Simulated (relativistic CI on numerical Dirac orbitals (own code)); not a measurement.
Calculated levels, Fl⁸³⁺

These numbers are calculated, not measured: Dirac-Coulomb-Breit CI, KLI orbitals optimised for each configuration, model QED (radiative potential, 1s self-energy scaled to tabulated hydrogen-like ionisation energies up to Z = 110 and extrapolated), unscaled Slater integrals (own radial code, finite nucleus).

CI space (outside the closed core [Ar] 3d10): 4s2 4p, 4s2 4d, 4s 4p2, 4s2 4f, 4p3, 4s 4p 4d, 4s 4p 4f, 4p 4d2, 4s 4d2, 4p 4f2, 4p2 4d, 4s 4d 4f, 4p2 4f, 4s2 5s, 4s 4f2, 4p 4d 4f. Levels of other configurations are missing.

The lowest level is 4s2 4p 2P°_1/2, with 100 % of that term; Hund's rules for 4s2 4p give 2P° with J = 1/2, in agreement.

| No. | Configuration | Term | J | E (10³ cm⁻¹) | % | Landé g | Lifetime (s) |
| --- | --- | --- | --- | --- | --- | --- | --- |
| 1 | 4s2 4p | 2P° | 1/2 | 0.0 | 100 | 0.642 |  |
| 2 | 4s 4p2 | 4P | 1/2 | 1743.0 | 47 | 2.012 | 7.86e-12 |
| 3 | 4s2 4p | 2P° | 3/2 | 8663.9 | 99 | 1.318 | 5.88e-11 |
| 4 | 4s 4p2 | 4P | 3/2 | 10177.0 | 87 | 1.602 | 1.67e-12 |
| 5 | 4s 4p2 | 2D | 5/2 | 10315.5 | 65 | 1.319 | 1.78e-11 |
| 6 | 4s 4p2 | 2D | 3/2 | 10479.9 | 53 | 1.019 | 3.84e-14 |
| 7 | 4s 4p2 | 2P | 1/2 | 10510.0 | 68 | 1.306 | 2.20e-14 |
| 8 | 4s2 4d | 2D | 3/2 | 11223.8 | 95 | 0.794 | 1.74e-14 |
| 9 | 4p3 | 2P° | 3/2 | 12218.5 | 46 | 1.300 | 5.67e-14 |
| 10 | 4s 4p 4d | 4F° | 3/2 | 12596.1 | 75 | 0.516 | 5.06e-13 |
| 11 | 4s2 4d | 2D | 5/2 | 12712.7 | 99 | 1.187 | 3.73e-13 |
| 12 | 4s 4p 4d | 4F° | 5/2 | 12733.9 | 37 | 1.003 | 6.63e-12 |
| 13 | 4s 4p 4d | 4D° | 1/2 | 12936.3 | 52 | 0.425 | 1.93e-14 |
| 14 | 4s 4p 4d | 2P° | 3/2 | 12979.7 | 32 | 1.224 | 1.53e-14 |
| 15 | 4s 4p 4d | 4P° | 5/2 | 14237.3 | 38 | 1.345 | 3.87e-13 |
| 16 | 4s 4p 4d | 2F° | 7/2 | 14353.0 | 41 | 1.223 | 4.38e-13 |
| 17 | 4s 4p 4d | 2F° | 5/2 | 14437.7 | 49 | 1.035 | 3.98e-13 |
| 18 | 4s 4p 4d | 2P° | 3/2 | 14460.2 | 40 | 1.121 | 2.54e-13 |
| 19 | 4p2 4d | 2D | 3/2 | 14595.6 | 43 | 0.780 | 2.13e-12 |
| 20 | 4s2 4f | 2F° | 5/2 | 15246.4 | 99 | 0.844 | 5.93e-13 |
| 21 | 4s2 4f | 2F° | 7/2 | 15742.5 | 99 | 1.131 | 1.17e-12 |
| 22 | 4p2 4d | 2D | 5/2 | 16221.2 | 36 | 1.182 | 3.97e-13 |
| 23 | 4s 4p 4f | 4G | 5/2 | 16746.0 | 67 | 0.694 | 5.28e-13 |
| 24 | 4s 4p 4f | 2G | 7/2 | 16869.3 | 37 | 0.984 | 5.72e-13 |
| 25 | 4s 4p 4f | 2D | 5/2 | 16940.5 | 31 | 1.055 | 5.59e-13 |
| 26 | 4s 4p 4f | 4F | 3/2 | 16946.8 | 46 | 0.650 | 4.65e-13 |
| 27 | 4s 4p 4f | 4D | 7/2 | 17272.0 | 38 | 1.217 | 1.29e-12 |
| 28 | 4s 4p 4f | 2G | 9/2 | 17396.4 | 42 | 1.172 | 1.39e-12 |
| 29 | 4s 4p 4f | 2G | 7/2 | 17432.3 | 43 | 1.049 | 1.19e-12 |
| 30 | 4s 4p 4f | 2D | 5/2 | 17458.0 | 42 | 1.068 | 9.33e-13 |
| 31 | 4p2 4f | 2F° | 5/2 | 18726.3 | 42 | 0.842 | 4.54e-13 |
| 32 | 4s 4p2 | 4P | 5/2 | 18913.7 | 65 | 1.444 | 8.91e-14 |
| 33 | 4s 4p2 | 2S | 1/2 | 19163.5 | 67 | 1.960 | 3.07e-14 |
| 34 | 4s 4p2 | 2P | 3/2 | 19207.8 | 57 | 1.186 | 1.49e-14 |
| 35 | 4p2 4f | 2F° | 7/2 | 19256.2 | 38 | 1.130 | 9.74e-13 |
| 36 | 4p3 | 4S° | 3/2 | 20806.0 | 54 | 1.445 | 1.65e-14 |
| 37 | 4p3 | 2D° | 5/2 | 20822.2 | 92 | 1.178 | 2.42e-14 |
| 38 | 4p3 | 2P° | 1/2 | 20947.4 | 95 | 0.651 | 2.02e-14 |
| 39 | 4s 4p 4d | 4D° | 3/2 | 21397.4 | 45 | 1.258 | 2.32e-14 |
| 40 | 4s 4p 4d | 4P° | 1/2 | 21402.0 | 82 | 2.178 | 2.63e-14 |
| 41 | 4s 4p 4d | 4D° | 5/2 | 21410.8 | 41 | 1.210 | 1.96e-14 |
| 42 | 4s 4p 4d | 2F° | 7/2 | 21468.4 | 46 | 1.198 | 2.61e-14 |
| 43 | 4s 4p 4d | 2D° | 3/2 | 21653.7 | 58 | 0.980 | 1.19e-14 |
| 44 | 4s 4p 4d | 2F° | 5/2 | 21705.3 | 65 | 0.954 | 1.05e-14 |
| 45 | 4s 4p 4d | 2P° | 1/2 | 21733.7 | 69 | 0.580 | 1.03e-14 |

Energies count from the lowest computed level; ° marks odd parity; lifetimes are radiative, by E1, M1, E2, M2 decay to levels of this space only.

The mean weight of the leading LS term, summed over parents, in these 45 levels is 59 %, and that of the leading jj configuration (from the same eigenvectors) 98 %, so jj coupling describes them better and the LS labels are nominal.

At this charge energies of transitions that change n are usually good to better than 1 %, and those within a shell (Δn = 0) to a few per cent.

LS names give the leading component of a level, which can be under half, so a name can repeat, a term be missing and a line seem to break the LS rules.

Run time: the run behind this took 0.49 s of wall time on one thread (processor not recorded).
